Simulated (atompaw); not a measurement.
**Reading a pseudo-wave (thorium (Th))**

Columns: radius, all-electron u(r) and pseudo u(r) of the 6s shell (level -45.96 eV) of thorium in the configuration [Xe] 4f14 5d10 5f0 6s2 6p6 6d2 7s2 7p0; PBEsol, scalar-relativistic, PAW (atompaw) scheme, atompaw 4.2.0.5.

| r (bohr) | all-electron | pseudo |
| --- | --- | --- |
| 0.115 | -0.2668 | 0.2106 |
| 0.231 | 0.3366 | 0.4160 |
| 0.346 | 0.1242 | 0.6061 |
| 0.462 | -0.3863 | 0.7782 |
| 0.577 | -0.5473 | 0.9244 |
| 0.692 | -0.3657 | 1.0426 |
| 0.808 | -0.0195 | 1.1308 |
| 0.923 | 0.3363 | 1.1868 |
| 1.038 | 0.6267 | 1.2119 |
| 1.154 | 0.8277 | 1.2076 |
| 1.269 | 0.9400 | 1.1771 |
| 1.385 | 0.9811 | 1.1239 |
| 1.500 | 0.9689 | 1.0534 |
| 1.615 | 0.9208 | 0.9702 |
| 1.731 | 0.8501 | 0.8784 |
| 1.846 | 0.7686 | 0.7844 |
| 1.962 | 0.6826 | 0.6906 |
| 2.077 | 0.5987 | 0.6022 |
| 2.192 | 0.5195 | 0.5205 |
| 2.308 | 0.4462 | 0.4463 |
| 2.423 | 0.3809 | 0.3809 |
| 2.538 | 0.3233 | 0.3233 |
| 2.654 | 0.2725 | 0.2725 |
| 2.769 | 0.2291 | 0.2291 |
| 2.885 | 0.1916 | 0.1916 |
| 3.000 | 0.1600 | 0.1600 |

Task: How many radial nodes do the two functions have?

Result: The all-electron 6s function has n − l − 1 = 5 (the table is too coarse to show those close to the nucleus); the pseudo-wave has 0, since the states of the same l below it are removed with the core.

Task: At about which radius was the pseudo-wave matched?

Result: 2.40 bohr, where the columns begin to agree (steps of 0.12 bohr).

Task: Where does each function peak?

Result: Outermost all-electron maximum near 1.39 bohr, pseudo maximum near 1.04 bohr (to the table’s step).

Task: Is the pseudo-wave norm-conserving?

Result: No, it belongs to a PAW set: the norm inside the radius is not constrained, and the difference is carried by the augmentation charge.

The atompaw run behind this needed 14 s of wall time on one thread (processor not recorded).
